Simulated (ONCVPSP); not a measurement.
## Es ONCV: all-electron and pseudo phase curves

* Element: einsteinium (Es)
* Generator: ONCVPSP 4.0.1
* Type: optimised norm-conserving Vanderbilt (ONCV)
* Functional: PBEsol
* Relativity: scalar-relativistic
* Frozen core: [Xe] 4f14 5d10 5f10
* Valence charge: 11
* Reference configuration: 6s2 6p6 6d2 7s1
* Partial waves: 6s+7s: rc 2.25 bohr, ncon 4, nbas 8, qcut 6.7 1/bohr, 2 projectors; 6p: rc 1.60 bohr, ncon 3, nbas 6, qcut 4.5 1/bohr, 2 projectors, debl 2.9 Ha; 6d: rc 3.80 bohr, ncon 3, nbas 7, qcut 3.4 1/bohr, 3 projectors, debl 3.6 Ha
* Local potential: polynomial inside 1.45 bohr (lpopt 5, dvloc0 -1 Ha)
* Core correction: none

The phase is arctan(r·R′/R) of the radial function R(r), unwrapped; energies in Ha, scanned from -4 to 5 Ha. A pole is an energy at which the radial function vanishes at the test radius. The pseudo phase is shifted by a multiple of π to meet the all-electron one at the reference energy, and phase errors are pseudo minus all-electron; the curves can meet again beyond the range given. Levels narrower than the energy grid can be missing from the lists of poles.

A narrow feature of the pseudo curve, probably an extra level, lies near 0.42 Ha in the s channel; the grid steps over it, so the window and error are not given (n/a).

```json
{"channel": "s", "radius (bohr)": "2.29", "reference energy (Ha)": "-0.17", "poles, all-electron": "-2.14, 3.05", "poles, pseudo": "-2.14, 3.06", "unbroken range about the reference energy with phases within 0.05 rad": "n/a", "phase error 1 Ha above the reference energy (rad)": "n/a"}
{"channel": "p", "radius (bohr)": "1.63", "reference energy (Ha)": "-1.00", "poles, all-electron": "1.64", "poles, pseudo": "1.64", "unbroken range about the reference energy with phases within 0.05 rad": "below 4.9", "phase error 1 Ha above the reference energy (rad)": "-0.000"}
{"channel": "d", "radius (bohr)": "3.85", "reference energy (Ha)": "-0.05", "poles, all-electron": "0.10, 1.59, 4.06", "poles, pseudo": "0.18, 4.04", "unbroken range about the reference energy with phases within 0.05 rad": "-0.1 to 0.1", "phase error 1 Ha above the reference energy (rad)": "+2.646"}
```

Note: no bound ghost flagged; GHOST(+) flagged for s at 12.6 eV, d at 99.5 eV, p at 178.1 eV, d at 211.2 eV.

Phases in the p channel:

```tsv
E (Ha)	all-electron	pseudo
-3.98	1.136	1.134
-3.74	1.097	1.095
-3.50	1.048	1.046
-3.26	0.985	0.983
-3.02	0.903	0.901
-2.78	0.791	0.789
-2.54	0.635	0.633
-2.30	0.414	0.412
-2.06	0.116	0.114
-1.82	-0.234	-0.235
-1.58	-0.563	-0.563
-1.34	-0.819	-0.819
-1.10	-1.003	-1.003
-0.86	-1.134	-1.134
-0.62	-1.229	-1.229
-0.38	-1.301	-1.301
-0.14	-1.357	-1.357
0.10	-1.402	-1.402
0.34	-1.439	-1.439
0.58	-1.471	-1.471
0.82	-1.498	-1.498
1.06	-1.522	-1.522
1.30	-1.544	-1.544
1.54	-1.563	-1.563
1.78	-1.582	-1.582
2.02	-1.599	-1.599
2.26	-1.616	-1.616
2.50	-1.633	-1.633
2.74	-1.649	-1.650
2.98	-1.666	-1.667
3.22	-1.684	-1.685
3.46	-1.702	-1.704
3.70	-1.722	-1.725
3.94	-1.743	-1.748
4.18	-1.767	-1.776
4.42	-1.794	-1.810
4.66	-1.826	-1.853
4.90	-1.864	-1.915
```

Timing: the ONCVPSP run behind this took 5.2 s on one thread (processor not recorded).
